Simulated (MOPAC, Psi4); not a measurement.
Approach curve of the dimer C2H6 ··· F2 (SMILES CC and FF). Monomers: optimised at B3LYP-D3(BJ) (def2-TZVP), held rigid. Orientation: lowest of the rigid-body minima from ten starts at GFN2-xTB. R is the distance of the centres of mass, along which the second monomer moves.

Methods: PBE/def2-TZVP, counterpoise-corrected (Psi4); AM1, restricted, heats of formation (MOPAC); SAPT0/jun-cc-pVDZ, frozen core (Psi4).

Interaction energies in kcal/mol:

```
R / Å  PBE/def2-TZVP   AM1
-----  -------------  ----
2.94            1.83  0.90
3.12            0.68  0.41
3.33            0.08  0.31
3.54           -0.15  0.30
3.73           -0.20  0.27
3.97           -0.19  0.19
4.26           -0.14  0.11
4.54           -0.09  0.05
5.04           -0.03  0.01
5.72            0.00  0.00
6.71            0.00  0.00
8.03            0.00  0.00
```

Problem. Estimate the SAPT0/jun-cc-pVDZ values at these points.

Solution. 2.94: 1.69; 3.12: 0.64; 3.33: 0.09; 3.54: -0.11; 3.73: -0.17; 3.97: -0.16; 4.26: -0.13; 4.54: -0.10; 5.04: -0.05; 5.72: -0.03; 6.71: -0.01; 8.03: 0.00 (kcal/mol).
